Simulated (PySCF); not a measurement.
A PySCF script (with the pyscf-properties extension) for the NMR shieldings of `InChI=1S/C2H12BOPSi2/c1-3(2)5-7-4-6/h5H,7H2,1-2,6H3`, on a GFN2-xTB geometry:

```python
import basis_set_exchange as bse
import numpy as np
from pyscf import gto, dft
from pyscf.prop import nmr

atoms = """
C    -1.208854   -0.190895    1.320005
B    -1.458754    0.292364   -0.161650
C    -2.642756    1.292206   -0.476624
P    -0.436603   -0.440578   -1.550170
Si    1.595096    0.391626   -1.179301
O     2.251625   -0.353209    0.096249
Si    2.639014   -1.530935    1.140086
H    -1.352477    0.605577    2.048868
H    -1.938331   -0.963517    1.569098
H    -0.223757   -0.625909    1.482208
H    -3.153252    1.055328   -1.409657
H    -2.247137    2.302264   -0.597662
H    -3.389458    1.341491    0.313928
H    -0.778033    0.416396   -2.584046
H     1.697746    1.808991   -0.819886
H     2.403581    0.070570   -2.356494
H     1.789640   -2.692014    0.882656
H     2.391060   -0.949998    2.458679
H     4.051846   -1.820507    0.911234
"""
names = dict.fromkeys(["C", "B", "P", "Si", "O", "H"], "pcSseg-1")
basis = {el: gto.basis.parse(bse.get_basis(n, elements=[el], fmt="nwchem")) for el, n in names.items()}
mol = gto.M(atom=atoms, basis=basis, charge=0, verbose=0)
mf = dft.RKS(mol, xc="PBE0")
mf.grids.level = 2
mf.grids.alignment = dft.numint.BLKSIZE   # the property module wants whole blocks of grid points
mf.conv_tol = 1e-9
mf.kernel()

calc = nmr.RKS(mf)   # GIAO
C = mf.mo_coeff
Co = C[:, mf.mo_occ > 0]
resp = mf.gen_response(singlet=True, hermi=2)
def vind(x):   # induced exchange potential for any number of trial vectors
    d = np.einsum("pi,xij,qj->xpq", C, 2 * x.reshape(-1, C.shape[1], Co.shape[1]), Co, optimize=True)
    return np.einsum("xpq,pi,qj->xij", resp(d - d.transpose(0, 2, 1)), C, Co, optimize=True).ravel()
mo1, _ = nmr.rhf.solve_mo1(calc, with_cphf=vind)
sigma = calc.kernel(mo1)
for i, s in enumerate(sigma):   # ppm
    print("%2d %-2s %9.2f" % (i, mol.atom_pure_symbol(i), np.trace(s) / 3))
```

Problem. Give the expected output.

Solution. 
```
 0 C     167.79
 1 B       5.08
 2 C     167.38
 3 P     516.50
 4 Si    374.66
 5 O     330.48
 6 Si    392.26
 7 H      30.43
 8 H      30.74
 9 H      30.21
10 H      30.31
11 H      30.69
12 H      30.45
13 H      29.83
14 H      26.06
15 H      26.12
16 H      26.41
17 H      26.55
18 H      26.56
```

These numbers come from an equivalent density-fitted implementation of the same equations, which agrees with the script to about 0.01 ppm for H and up to a few tenths of a ppm for heavy atoms, so last digits may differ.

Size and cost of the density-fitted run: 200 basis functions, 93 s wall time on 1 thread of an Arm Neoverse N1, shared host; peak memory 0.87 GiB.
